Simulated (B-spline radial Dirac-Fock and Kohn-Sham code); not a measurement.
## Ionisation of each subshell: Rf⁹⁸⁺

System: rutherfordium as Rf⁹⁸⁺ in the configuration 1s2 2s2 2p2 (predicted ground configuration); nuclear rms radius 5.9532 fm (A = 267).

Input file task.json (cfg lists n, l and occupation; rrms is the nuclear radius in fm):

```json
{"items": [{
  "Z": 104,
  "q": 98,
  "cfg": [[1, 0, 2], [2, 0, 2], [2, 1, 2]],
  "A": 267,
  "rrms": 5.9532,
  "do": ["binding"]
}]}
```

Launch: `python xray_run.py task.json out`

These are calculated numbers from a radial atomic solver; the model is Dirac-Fock energy differences between relaxed states, corrected for Breit and QED terms. Electron correlation is not included. Energies are counted from the vacuum level.

All terms are in eV, carry their sign (relaxation lowers the binding energy) and add up to the binding energy; ⟨r⟩ is the mean radius of the orbital in the initial state.

```csv
subshell,−ε (Koopmans),relaxation,Breit,self-energy,vacuum polarisation,binding energy,⟨r⟩ (bohr)
K,172053.0,-16.79,-610.47,-582.08,177.12,171020.8,0.011
L1,43406.6,-1.62,-76.59,-111.03,33.26,43250.6,0.045
"L2,3",37818.5,-1.61,-69.71,-15.58,2.05,37733.7,0.047
```

For the deepest level, K (1s), the Breit terms make up -0.357 % of the binding energy, QED -0.237 % and orbital relaxation -0.010 %.

Going to the tabulated ground configuration of the next ion removes an electron from L2,3 (2p), computed at 37733.7 eV. NIST lists 42700 ± 500 eV as the ionisation energy of this species (theoretical), +4966.35 eV from the computed value. Where a p, d or f shell is open in either ion the computed value averages over both j values and all terms, while the table refers to the lowest levels; that difference holds spin-orbit splitting (largest in heavy or highly charged ions), term energies where several electrons share open shells, and correlation, and it can reach 10 % or more.
